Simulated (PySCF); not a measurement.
B(H)2(OH)(HNMe2) (C₂H₁₀BNO), SMILES BO.CNC (of its parts, which are bonded in the computed structure), neutral, multiplicity 1. Atoms are numbered in the order given.

```xyz
15

B     -0.5138    -0.4598    -1.0066
H      0.4206    -1.1991    -1.3366
H     -1.5751    -1.0535    -0.8056
O     -0.6682     0.7513    -1.7530
H      0.0330     0.8457    -2.3989
C      1.1057     0.8356     0.5712
N     -0.1008     0.0098     0.5537
C     -0.0317    -1.1324     1.4619
H      1.3054     1.2483     1.5725
H      1.9564     0.2159     0.2547
H      0.9687     1.6457    -0.1556
H     -0.8933     0.5982     0.8193
H      0.1640    -0.8163     2.4984
H      0.7743    -1.7984     1.1256
H     -0.9779    -1.6856     1.4085
```

Coordinates come from a PBE0-D3(BJ)/def2-SVP optimisation. The structure was generated by enumeration; whether it is a known compound was not checked.

Method: PBE/def2-TZVP (PySCF).

ESP charges are fitted to the potential on shells at 1.4 to 2.0 van der Waals radii. Atomic charges (e):

| atom | Mulliken | Löwdin | IAO | ESP fit | meta-Löwdin |
|---|---|---|---|---|---|
| B1 | -0.12 | -0.92 | -0.04 | 0.27 | -0.09 |
| H2 | -0.05 | 0.04 | -0.06 | -0.20 | -0.06 |
| H3 | -0.06 | 0.04 | -0.05 | -0.18 | -0.05 |
| O4 | -0.50 | 0.06 | -0.62 | -0.72 | -0.59 |
| H5 | 0.30 | 0.18 | 0.35 | 0.41 | 0.33 |
| C6 | -0.29 | -0.29 | -0.33 | -0.48 | -0.26 |
| N7 | -0.06 | 0.19 | -0.15 | 0.17 | -0.06 |
| C8 | -0.27 | -0.29 | -0.33 | -0.60 | -0.25 |
| H9 | 0.13 | 0.12 | 0.14 | 0.15 | 0.11 |
| H10 | 0.14 | 0.13 | 0.16 | 0.18 | 0.13 |
| H11 | 0.15 | 0.13 | 0.17 | 0.15 | 0.14 |
| H12 | 0.22 | 0.22 | 0.29 | 0.28 | 0.25 |
| H13 | 0.13 | 0.12 | 0.14 | 0.18 | 0.11 |
| H14 | 0.14 | 0.13 | 0.17 | 0.21 | 0.14 |
| H15 | 0.15 | 0.14 | 0.17 | 0.18 | 0.14 |

Q: Give the Mayer and Wiberg (Löwdin basis) orders of the bonds. (Estimate from the structure and the level; the computed values follow.)

A: 
```tsv
bond	Mayer	Wiberg
B1–H2	1.01	0.90
B1–H3	0.97	0.89
B1–O4	1.15	1.82
O4–H5	0.90	0.99
B1–N7	0.63	0.92
C6–N7	0.95	1.24
N7–C8	0.97	1.25
C6–H9	0.96	0.92
C6–H10	0.96	0.90
C6–H11	0.95	0.90
N7–H12	0.90	0.79
C8–H13	0.96	0.92
C8–H14	0.96	0.90
C8–H15	0.95	0.90
```
